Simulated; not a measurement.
Reaction (cleavage of the Si–Ge bond): `C[SiH2][GeH2][SH]` + `S[SiH2]Cl` → `C[SiH2]S[SiH2]Cl` + `[SH][GeH3]`

Program: an electronic-structure code. Geometries: PBE0-D4/def2-TZVP. ΔE: electronic, gas phase. CCSD(T)/CBS is the MP2 limit (def2-TZVPP, def2-QZVPP) plus CCSD(T) − MP2 in def2-TZVPP, frozen cores. For Ge outer-core shells are correlated without core-valence functions, which leaves a few kJ/mol of doubt a bond. Scalar relativity is left out up to krypton. One conformer a species, not always the lowest.

```
            species  CCSD(T)/CBS(def2) energy (Eh)
`C[SiH2][GeH2][SH]`                    -2805.86577
        `S[SiH2]Cl`                    -1148.50980
 `C[SiH2]S[SiH2]Cl`                    -1478.09174
       `[SH][GeH3]`                    -2476.30083
```

Question: Work out ΔE.

Answer: ΔE = (-1478.09174) + (-2476.30083) − (-2805.86577) − (-1148.50980) = -0.01700 Eh = -10.7 kcal/mol.

Largest T1 diagnostic among the species: 0.011.

The D4 term adds −0.7 kcal/mol with B3LYP and −0.3 kcal/mol with PBE0; it sums over pairs of atoms, weighted by their polarisabilities, and B3LYP, whose exchange is more repulsive, gets the larger term. From PBE to PBE0 (25 % exact exchange), in def2-TZVPP and without D4, ΔE moves by −1.2 kcal/mol.

B3LYP here is the variant with VWN-RPA as its local correlation; programs differ in this.

Wall times of runs on species here (6 to 12 atoms): PBE0-D4/def2-TZVPP single point (4 runs), 1.6 to 5.5 s each on 2 to 4 threads; PBE0-D4/def2-TZVP vibrational analysis (2 runs), 33 to 44 s each on 2 threads. They ran on Arm Neoverse V1 or Intel Xeon 6975P-C (where recorded). Some hosts were shared with other jobs. The program was a development build.
